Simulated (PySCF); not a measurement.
CH3Cl2Sn (SMILES [CH3][Sn+]([Cl])[Cl]), charge +1, singlet, geometry from GFN2-xTB (such geometries of metal compounds can be far from the true shape) (all electrons, no relativity). Base run: TPSS/STO-3G (PySCF).

Input for PySCF:
```python
from pyscf import gto, scf, dft

mol = gto.Mole()
mol.atom = '''
    Sn   -0.19562097   -0.15051911   -0.04064881
    C    -1.95684416   -1.50138440   -0.40790968
    H    -1.58957427   -2.32720101   -1.02106121
    H    -2.71327806   -0.90388889   -0.91930775
    H    -2.28908326   -1.84854075    0.57286282
    Cl   -0.09059780    2.05228167   -0.65606618
    Cl    1.74436539   -0.78087621    1.00003116
'''
mol.basis = 'sto-3g'
mol.charge = 1
mol.verbose = 4
mol.build()

mf = dft.RKS(mol)
mf.xc = 'tpss'
mf.kernel()
mf.analyze()
```

Each row names what was changed in the base input (with any setting that the change needs).

```json
[
 {"change": "base", "E (Eh)": "-6914.80993", "HOMO (eV)": "-11.74", "HOMO-LUMO gap (eV)": "4.02", "core-seconds (rough)": "6"},
 {"change": "functional = bp86", "E (Eh)": "-6915.48864", "HOMO (eV)": "-11.71", "HOMO-LUMO gap (eV)": "3.84", "core-seconds (rough)": "4"},
 {"change": "functional = blyp; dispersion = d3zero", "E (Eh)": "-6914.76230", "HOMO (eV)": "-11.41", "HOMO-LUMO gap (eV)": "3.80", "core-seconds (rough)": "4"},
 {"change": "functional = wb97x", "E (Eh)": "-6915.19825", "HOMO (eV)": "-15.31", "HOMO-LUMO gap (eV)": "10.28", "core-seconds (rough)": "20"},
 {"change": "functional = b3lyp", "E (Eh)": "-6915.01843", "HOMO (eV)": "-12.70", "HOMO-LUMO gap (eV)": "5.44", "core-seconds (rough)": "6"},
 {"change": "functional = bhandhlyp", "E (Eh)": "-6915.23872", "HOMO (eV)": "-14.15", "HOMO-LUMO gap (eV)": "7.94", "core-seconds (rough)": "3"},
 {"change": "functional = scan", "E (Eh)": "-6915.64114", "HOMO (eV)": "-11.92", "HOMO-LUMO gap (eV)": "4.23", "core-seconds (rough)": "5"},
 {"change": "functional = blyp", "E (Eh)": "-6914.75932", "HOMO (eV)": "-11.41", "HOMO-LUMO gap (eV)": "3.80", "core-seconds (rough)": "4"},
 {"change": "functional = wb97m_v", "E (Eh)": "-6915.23725", "HOMO (eV)": "-15.07", "HOMO-LUMO gap (eV)": "9.97", "core-seconds (rough)": "200"},
 {"change": "functional = hf", "E (Eh)": "-6911.54406", "HOMO (eV)": "-15.87", "HOMO-LUMO gap (eV)": "12.19", "core-seconds (rough)": "0.9"},
 {"change": "functional = revpbe", "E (Eh)": "-6914.51137", "HOMO (eV)": "-11.59", "HOMO-LUMO gap (eV)": "3.89", "core-seconds (rough)": "4"},
 {"change": "functional = hse06", "E (Eh)": "-6914.40884", "HOMO (eV)": "-12.59", "HOMO-LUMO gap (eV)": "5.13", "core-seconds (rough)": "10"},
 {"change": "functional = m06l", "E (Eh)": "-6915.17096", "HOMO (eV)": "-11.85", "HOMO-LUMO gap (eV)": "4.08", "core-seconds (rough)": "6"}
]
```

Total energies compare only within one method and basis.
